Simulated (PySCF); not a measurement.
Members of one series of related molecules.

All values: PBE0/pcSseg-1 (PySCF) at GFN2-xTB geometries, gas phase, one conformer each.

Task: Rank by the lowest Hirshfeld charge on any atom, lowest value first.
A. `O(/C(=C\[SiH3])[SiH3])[SiH2]P`
B. `[SiH3]/C=C(\[SiH3])O[SiH2]C[SiH3]`
C. `[SiH3]/C=C(/[SiH3])O[SiH2]N[SiH3]`
D. `[SiH3]/C=C(\[SiH3])O[SiH2]CCl`
E. `O=C[SiH2]O/C([SiH3])=C\[SiH3]`

Result: C (-0.327 e), B (-0.248 e), E (-0.210 e), D (-0.193 e), A (-0.182 e).

Task: Rank by LUMO energy, lowest first.
A. `ClC[SiH2]O/C([SiH3])=C/[SiH3]`
B. `[SiH3]/C=C(/[SiH3])O[SiH3]`
C. `O=C[SiH2]O/C([SiH3])=C\[SiH3]`

Result: C (-1.64 eV), A (-0.76 eV), B (-0.62 eV).

All values together:

| SMILES | change | formula | μ (D) | HOMO (eV) | LUMO (eV) | lowest IAO charge (e) | highest IAO charge (e) | lowest Hirshfeld charge (e) | highest Hirshfeld charge (e) |
| --- | --- | --- | --- | --- | --- | --- | --- | --- | --- |
| [SiH3]/C=C(/[SiH3])O[SiH3] | parent | C2H10OSi3 | 1.51 | -7.12 | -0.62 | -0.588 (O) | +0.868 (Si) | -0.180 (O) | +0.390 (Si) |
| [SiH3]/C=C(/[SiH3])O[SiH2]N[SiH3] | H on Si replaced by NHSiH3 | C2H13NOSi4 | 1.69 | -7.25 | -0.67 | -0.956 (N) | +1.113 (Si) | -0.327 (N) | +0.428 (Si) |
| CN[SiH2]O/C([SiH3])=C\[SiH3] | H on Si replaced by NHCH3 | C3H13NOSi3 | 2.49 | -7.04 | -0.55 | -0.693 (N) | +1.115 (Si) | -0.240 (N) | +0.423 (Si) |
| [SiH3]/C=C(/[SiH3])O[SiH2]P | H on Si replaced by PH2 | C2H11OPSi3 | 2.07 | -7.19 | -0.65 | -0.591 (O) | +0.827 (Si) | -0.182 (O) | +0.345 (Si) |
| [SiH3]/C=C(\[SiH3])O[SiH2]CCl | H on Si replaced by CH2Cl | C3H11ClOSi3 | 1.68 | -7.41 | -0.76 | -0.596 (O) | +1.009 (Si) | -0.193 (O) | +0.391 (Si) |
| O=C[SiH2]O/C([SiH3])=C\[SiH3] | H on Si replaced by CHO | C3H10O2Si3 | 2.93 | -7.10 | -1.64 | -0.591 (O) | +0.957 (Si) | -0.210 (O) | +0.404 (Si) |
| CCO[SiH2]O/C([SiH3])=C\[SiH3] | H on Si replaced by OC2H5 | C4H14O2Si3 | 2.41 | -7.05 | -0.52 | -0.634 (O) | +1.216 (Si) | -0.220 (O) | +0.441 (Si) |
| [SiH3]/C=C(\[SiH3])O[SiH2]C[SiH3] | H on Si replaced by CH2SiH3 | C3H14OSi4 | 1.02 | -7.25 | -0.69 | -0.838 (C) | +0.994 (Si) | -0.248 (C) | +0.399 (Si) |
| [SiH3]/C=C(/[SiH3])O[SiH2]S[SiH3] | H on Si replaced by SSiH3 | C2H12OSSi4 | 1.87 | -7.31 | -0.72 | -0.583 (O) | +0.935 (Si) | -0.181 (S) | +0.377 (Si) |

Conformers: `[SiH3:1]/[CH:2]=[C:3](/[SiH3:4])[O:5][SiH3:6]` with C2–C3–O5–Si6 167°; `[SiH3:1]/[CH:2]=[C:3](/[SiH3:4])[O:5][SiH2:6][NH:7][SiH3:8]` with C2–C3–O5–Si6 -141°, C3–O5–Si6–N7 -62°, O5–Si6–N7–Si8 171°; `[CH3:1][NH:2][SiH2:3][O:4]/[C:5]([SiH3:6])=[CH:7]\[SiH3:8]` with C1–N2–Si3–O4 179°, N2–Si3–O4–C5 61°, Si3–O4–C5–Si6 -33°; `[SiH3:1]/[CH:2]=[C:3](/[SiH3:4])[O:5][SiH2:6][PH2:7]` with C2–C3–O5–Si6 -165°, C3–O5–Si6–P7 177°, O5–Si6–P7–H 89° and -178°; `[SiH3:1]/[CH:2]=[C:3](\[SiH3:4])[O:5][SiH2:6][CH2:7][Cl:8]` with C2–C3–O5–Si6 -1°, C3–O5–Si6–C7 180°, O5–Si6–C7–Cl8 180°; `[O:1]=[CH:2][SiH2:3][O:4]/[C:5]([SiH3:6])=[CH:7]\[SiH3:8]` with O1–C2–Si3–O4 179°, C2–Si3–O4–C5 -179°, Si3–O4–C5–Si6 12°; `[CH3:1][CH2:2][O:3][SiH2:4][O:5]/[C:6]([SiH3:7])=[CH:8]\[SiH3:9]` with C1–C2–O3–Si4 -76°, C2–O3–Si4–O5 -177°, O3–Si4–O5–C6 -179°, Si4–O5–C6–Si7 -7°; `[SiH3:1]/[CH:2]=[C:3](\[SiH3:4])[O:5][SiH2:6][CH2:7][SiH3:8]` with C2–C3–O5–Si6 1°, C3–O5–Si6–C7 179°, O5–Si6–C7–Si8 -51°; `[SiH3:1]/[CH:2]=[C:3](/[SiH3:4])[O:5][SiH2:6][S:7][SiH3:8]` with C2–C3–O5–Si6 150°, C3–O5–Si6–S7 -58°, O5–Si6–S7–Si8 -169°.

Task: Give the shifts from the parent, `[SiH3]/C=C(/[SiH3])O[SiH3]`.

Result: 
| SMILES | change in μ (D) | change in HOMO (eV) | change in LUMO (eV) |
| --- | --- | --- | --- |
| [SiH3]/C=C(/[SiH3])O[SiH2]N[SiH3] | +0.18 | -0.13 | -0.05 |
| CN[SiH2]O/C([SiH3])=C\[SiH3] | +0.98 | +0.08 | +0.07 |
| [SiH3]/C=C(/[SiH3])O[SiH2]P | +0.56 | -0.07 | -0.03 |
| [SiH3]/C=C(\[SiH3])O[SiH2]CCl | +0.17 | -0.29 | -0.14 |
| O=C[SiH2]O/C([SiH3])=C\[SiH3] | +1.42 | +0.02 | -1.02 |
| CCO[SiH2]O/C([SiH3])=C\[SiH3] | +0.90 | +0.07 | +0.10 |
| [SiH3]/C=C(\[SiH3])O[SiH2]C[SiH3] | -0.49 | -0.13 | -0.07 |
| [SiH3]/C=C(/[SiH3])O[SiH2]S[SiH3] | +0.36 | -0.19 | -0.10 |

Time and hardware: 9 timed runs behind this (PBE0/pcSseg-1 NMR shielding; inputs of 16 to 23 atoms) took 59 s to 2.3 min of wall time each (median 88 s), on one thread of Arm Neoverse N1. The hosts were shared, so the times are rough.
